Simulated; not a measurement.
A set of 12 reactions (bond dissociation), with CCSD(T)/CBS values in kJ/mol:

```tsv
reaction	ΔE
`C[SiH](F)CCl` → `[CH2][SiH](C)F`• + Cl•	352.3
`BN[SiH](F)F` → `B[NH]`• + `F[SiH]F`•	532.4
`C[Se]B(O)O` → `[CH3]`• + `OB(O)[Se]`•	303.8
`[NH2][AlH][Cl]` → `[NH2][AlH]`• + Cl•	519.8
`C[O][Al]([F])[F]` → `[CH3]`• + `[O][Al]([F])[F]`•	432.3
`[Cl][Al]([Cl])[GeH3]` → `[Cl][Al][Cl]`• + `[GeH3]`•	308.0
`C[O][Al]([F])[F]` → `[F][Al][F]`• + `C[O]`•	500.6
`C#C[SiH](F)Cl` → F• + `C#C[SiH]Cl`•	664.6
`F[SiH](F)[SeH]` → H• + `F[Si](F)[SeH]`•	417.7
`F[CH2][InH][F]` → `[CH2]F`• + `[F][InH]`•	256.0
`C#[C][SnH2][Cl]` → Cl• + `C#[C][SnH2]`•	405.3
`O[SiH](Br)O[SiH3]` → Br• + `O[SiH]O[SiH3]`•	454.3
```

Computed with an electronic-structure code on PBE0-D4/def2-TZVP structures; ΔE is electronic, products minus reactants. CCSD(T)/CBS adds triple-zeta CCSD(T) − MP2 to the extrapolated MP2 energy (def2 sets, frozen cores). This one scheme is used for every species, atoms too. DFT in def2-TZVPP. B3LYP here is the variant with VWN-RPA as its local correlation; programs differ in this. Open shells (•) are unrestricted, without spin–orbit coupling. Spin–orbit coupling would lower the free atoms: a little for Cl, F; clearly for Br. Elements past krypton have def2 core potentials. Bonds to Br, Ge, In, Se, Sn are less sure, by a few kJ/mol each and by 10 to 20 or more in all where they break to atoms, as the def2 sets lack core-valence functions. Scalar relativity is left out up to krypton. One conformer a species, not always the lowest.

Question: Give the mean, mean absolute and largest difference (level minus CCSD(T)/CBS, kJ/mol) for: PBE-D4, r2SCAN-D4, PBE0-D4, ωB97X-V, ωB97M-V, B2PLYP, PBE, PBE0, B3LYP, HF/def2-TZVPP, CCSD/def2-TZVPP, MP2/def2-QZVPP, MP2/CBS(def2), CCSD/CBS(def2). (Estimate.)

Answer: The calculation gave: 
| level | mean | mean absolute | largest |
| --- | --- | --- | --- |
| PBE-D4 | -21.4 | 23.0 | -55.3 |
| r2SCAN-D4 | -28.6 | 28.6 | -50.6 |
| PBE0-D4 | -21.9 | 21.9 | -41.3 |
| ωB97X-V | -6.9 | 6.9 | -18.8 |
| ωB97M-V | -6.1 | 7.6 | -11.4 |
| B2PLYP | -21.9 | 21.9 | -30.1 |
| PBE | -26.9 | 27.3 | -63.6 |
| PBE0 | -26.7 | 26.7 | -46.3 |
| B3LYP | -36.1 | 36.1 | -53.7 |
| HF/def2-TZVPP | -127.5 | 127.5 | -170.0 |
| CCSD/def2-TZVPP | -22.8 | 22.8 | -33.2 |
| MP2/def2-QZVPP | 14.6 | 17.8 | 38.7 |
| MP2/CBS(def2) | 20.8 | 22.5 | 46.4 |
| CCSD/CBS(def2) | -8.3 | 8.5 | -15.1 |

The largest T1 diagnostic in the set is 0.030, for `B[NH]`• (customary mark 0.045).

CCSD(T)/CBS is a level of theory with its own doubt, and the functionals carry their triple-zeta basis error, so these figures describe this set and don't rank the functionals.

Wall times of runs on species here (3 to 11 atoms): PBE-D4/def2-TZVPP single point (28 runs), 0.45 to 8.1 s each on 2 to 4 threads; r2SCAN-D4/def2-TZVPP single point (28 runs), 0.9 to 15 s each on 2 to 4 threads; wB97X-V/def2-TZVPP single point (28 runs), 1.1 to 23 s each on 2 to 4 threads; CCSD(T)/def2-TZVPP single point (28 runs), 1.1 s to 4.1 min each on 2 to 4 threads, plus one NVIDIA H100 GPU for 4 of the runs; CCSD(T)/def2-QZVPP single point (8 runs), 3.8 to 58 s each on 2 threads, plus one NVIDIA H100 GPU for 3 of the runs; PBE0-D4/def2-TZVP vibrational analysis (24 runs), 3.1 s to 3 min each on 2 to 4 threads. They ran on various AMD EPYC, Arm Neoverse and Intel Xeon processors (where recorded). Some hosts and some GPUs were shared with other jobs. The program was a development build.
